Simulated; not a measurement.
Reactions of CH3AlCl2, SMILES `[CH3][Al]([Cl])[Cl]`.

Program: an electronic-structure code. Geometries: PBE0-D4/def2-TZVP. ΔE: electronic, gas phase. CBS: MP2 limit from def2 TZ/QZ plus the TZ coupled-cluster correction, frozen cores. This one scheme is used for every species. Open shells (•) are unrestricted, without spin–orbit coupling. Each species was taken in one conformer, which may not be the lowest. Close contacts that the SMILES don't draw, and that count in the energies: Al···Cl 2.46 Å in `Cl[CH2][AlH][Cl]`.

Question: Order these by ΔE at CCSD(T)/CBS, lowest first. (Best estimate.)
A. `[CH3][Al]([Cl])[Cl]` + `C[Si]([SiH3])(Cl)Cl` → aluminium trichloride + `C[Si](C)([SiH3])Cl`
B. `[CH3][Al]([Cl])[Cl]` → `Cl[CH2][AlH][Cl]`
C. `[CH3][Al]([Cl])[Cl]` + silanol → `[CH3][Al]([Cl])[O][SiH3]` + HCl
D. `[CH3][Al]([Cl])[Cl]` + `CC(C)BS` → `[CH3][Al]([Cl])[BH]S` + `CC(C)Cl`
E. `[CH3][Al]([Cl])[Cl]` + `C[SiH2]C(=N)N` → `C[SiH2][Al]([CH3])[Cl]` + `N=C(N)Cl`
F. `[CH3][Al]([Cl])[Cl]` → `[Cl][AlH][Cl]` + `[CH2]` (triplet)
G. `[CH3][Al]([Cl])[Cl]` + `C=CC(C)CC` → `C[CH2][Al]([Cl])[Cl]` + `C=CC(C)C`
H. `[CH3][Al]([Cl])[Cl]` → `[Cl][Al][Cl]`• + `[CH3]`•

Answer: A (-11.2 kcal/mol), C (+0.1 kcal/mol), G (+4.4 kcal/mol), E (+46.1 kcal/mol), D (+53.8 kcal/mol), B (+56.1 kcal/mol), H (+87.5 kcal/mol), F (+116.4 kcal/mol).

Largest T1 diagnostic: 0.013, for `[CH3][Al]([Cl])[BH]S`.

Wall times of runs on species here (2 to 18 atoms): PBE0-D4/def2-TZVP relaxation (21 runs), 0.65 s to 3 min each on 2 to 4 threads, plus one NVIDIA H100 GPU for 2 of the runs; PBE0-D4/def2-TZVP vibrational analysis (16 runs), 1.5 s to 4.2 min each on 2 to 4 threads. They ran on various AMD EPYC, Arm Neoverse and Intel Xeon processors (where recorded). Some hosts and some GPUs were shared with other jobs. The program was a development build.
